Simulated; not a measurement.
Someone meant to run HF/6-31G* in the program on H18CoN6, charge +3, singlet, at a GFN2-xTB geometry (such geometries of metal compounds can be far from the true shape).

Here is a job for the program.
Input:
```yaml
crystal:
  periodic: [false, false, false]
  atoms:
    - {symbol: Co, position_ang: [-0.00797855, -0.00254617, 0.00674155]}
    - {symbol: N, position_ang: [-1.67200775, -1.02402076, 0.43812705]}
    - {symbol: H, position_ang: [-2.42627506, -0.47500224, 0.86415522]}
    - {symbol: H, position_ang: [-1.51478248, -1.78579669, 1.10742156]}
    - {symbol: H, position_ang: [-2.12219099, -1.48673167, -0.35878928]}
    - {symbol: N, position_ang: [-0.46352700, -0.01403947, -1.94071957]}
    - {symbol: H, position_ang: [-1.46984500, -0.00491561, -2.13883644]}
    - {symbol: H, position_ang: [-0.11379962, -0.82023436, -2.46952975]}
    - {symbol: H, position_ang: [-0.11033756, 0.79606310, -2.46129080]}
    - {symbol: N, position_ang: [0.41273119, 0.07256389, 1.96205368]}
    - {symbol: H, position_ang: [0.96138051, -0.70920647, 2.33498052]}
    - {symbol: H, position_ang: [-0.41582375, 0.09707748, 2.56645821]}
    - {symbol: H, position_ang: [0.95017094, 0.90048776, 2.24152117]}
    - {symbol: N, position_ang: [1.70423717, 0.96131625, -0.36462776]}
    - {symbol: H, position_ang: [1.70745937, 1.95860584, -0.12536354]}
    - {symbol: H, position_ang: [2.01705622, 0.93985879, -1.34111555]}
    - {symbol: H, position_ang: [2.50185899, 0.58109088, 0.15709925]}
    - {symbol: N, position_ang: [0.95955528, -1.74021621, -0.21667218]}
    - {symbol: H, position_ang: [1.38088148, -2.13325265, 0.63142439]}
    - {symbol: H, position_ang: [1.74151181, -1.70042505, -0.87951923]}
    - {symbol: H, position_ang: [0.37112576, -2.50254106, -0.57026032]}
    - {symbol: N, position_ang: [-0.99150852, 1.73231028, 0.15933535]}
    - {symbol: H, position_ang: [-0.62373149, 2.47981346, -0.43898467]}
    - {symbol: H, position_ang: [-1.00567587, 2.14896459, 1.09640767]}
    - {symbol: H, position_ang: [-1.98141525, 1.68083008, -0.10419316]}
basis:
  gaussian:
    orbitals: 6-31G*
hamiltonian:
  xc: hf
total_charge: 3
magnetization: {spin_polarized: true, initial_magnetization: 2}
```

It wrote (shortened):

```
Functional definition: HF
1722 factors; integrals over basis functions are off by at most 8.0e-4 eV
mean field evaluation 1: about -46655.8589 eV, gradient 1.4e2 eV
mean field evaluation 2: about -46655.9827 eV, gradient 1.4e2 eV
mean field evaluation 4: about -46676.9990 eV, gradient 1.3e2 eV
mean field evaluation 8: about -46726.9696 eV, gradient 2.8e0 eV
mean field evaluation 16: about -46728.0106 eV, gradient 7.1e0 eV
mean field evaluation 32: about -46733.1438 eV, gradient 2.0e-5 eV
mean field evaluation 64: about -46733.0751 eV, gradient 3.2e-1 eV
mean field evaluation 96: about -46733.0821 eV, gradient 3.0e-1 eV
mean field evaluation 128: about -46733.0744 eV, gradient 3.3e-1 eV
mean field evaluation 160: about -46733.0888 eV, gradient 2.7e-1 eV
mean field evaluation 192: about -46733.0899 eV, gradient 4.6e-1 eV
mean field evaluation 224: about -46733.1034 eV, gradient 4.4e-1 eV
mean field evaluation 256: about -46733.1429 eV, gradient 2.3e-2 eV
mean field evaluation 288: about -46733.1420 eV, gradient 1.1e-1 eV
mean field evaluation 320: about -46667.8494 eV, gradient 1.0e2 eV
mean field evaluation 352: about -46719.9821 eV, gradient 1.5e1 eV
mean field evaluation 384: about -46532.8551 eV, gradient 2.5e2 eV
mean field evaluation 416: about -46707.5161 eV, gradient 2.5e1 eV
mean field evaluation 448: about -46165.0751 eV, gradient 2.9e2 eV
mean field evaluation 480: about -46733.1461 eV, gradient 7.5e-2 eV
mean field evaluation 512: about -46732.8843 eV, gradient 9.1e-1 eV
mean field evaluation 544: about -46732.4374 eV, gradient 2.7e0 eV
mean field evaluation 576: about -46732.0861 eV, gradient 4.2e0 eV
mean field evaluation 608: about -46733.1164 eV, gradient 1.6e-1 eV
mean field evaluation 640: about -46733.1348 eV, gradient 2.1e-1 eV
mean field evaluation 672: about -46732.7387 eV, gradient 2.2e0 eV
mean field evaluation 704: about -46733.1010 eV, gradient 5.0e-1 eV
mean field evaluation 736: about -46660.8245 eV, gradient 1.3e2 eV
mean field evaluation 768: about -46697.4880 eV, gradient 4.7e1 eV
mean field -46733.14625414 eV, -1717.4114479752 hartree, gradient 2.2e-6 eV, S^2 2.023495; 3 other end points of the search recorded, 0 dependent functions left out
reference -46733.14625414 eV, -1717.4114479752 hartree; 43, 41 occupied and 119, 121 virtual orbitals, 1722 factors
Total energy: -46733.14625414 eV, -1717.4114479752 hartree
```

Question: Diagnose this run.

Answer: 2 unpaired electrons were typed, another state of the same parity. The run ends without an error, but with the wrong result: -1717.41145 Eh against -1717.42628 Eh for the correct input (9.31 kcal/mol). Signs: <S^2> 2.02 in place of 0.00. Mend: 0.
```diff
 total_charge: 3
-magnetization: {spin_polarized: true, initial_magnetization: 2}
```
